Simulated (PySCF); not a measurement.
Species: Au(CNMe)Cl, C2H3AuClN (singlet state).
SMILES: `C[N+]#[C-]->[Au][Cl]`

The closed-shell ground state was solved at several levels (PySCF, density fitting, gas phase). Geometry: PBE0-D3(BJ)/def2-SVP; no solvent, vibrations or thermal averaging. Atoms past krypton carry effective core potentials; spin–orbit coupling is left out.

| level | basis functions | HOMO (eV) | LUMO (eV) | gap (eV) | dipole (D) |
| --- | --- | --- | --- | --- | --- |
| KT2/pcSseg-1 (def2-TZVP on Au) | 130 | -6.18 | -2.04 | 4.14 | 9.50 |
| PBE0/pcSseg-1 (def2-TZVP on Au) | 130 | -7.28 | -1.18 | 6.10 | 10.08 |

Estimate the row for CAM-B3LYP/def2-SVPD, a basis of 146 functions; the other rows only guide the guess.

HOMO -8.62 eV, LUMO -0.20 eV, gap 8.42 eV, dipole 10.31 D.

Over all these levels, which gives the widest orbital gap and which the narrowest?

CAM-B3LYP/def2-SVPD (range-separated hybrid) has the widest, 8.42 eV, and KT2/pcSseg-1 (def2-TZVP on Au) (GGA) the narrowest, 4.14 eV. Functional and basis both differ between the two, so the spread mixes both effects.

How far do the dipole and the HOMO energy spread over the levels?

The dipole runs from 9.50 to 10.31 D (mean 9.96 D) and the HOMO from -8.62 to -6.18 eV.

Wall times with 8 atoms in the input: PBE0/pcSseg-1 Au:def2-TZVP NMR shielding, 9.9 s; KT2/pcSseg-1 Au:def2-TZVP NMR shielding, 15 s; TDDFT CAM-B3LYP/def2-SVPD, 21 s. They ran on one thread (processor not recorded). The times give a sense of scale, and aren't a controlled comparison.
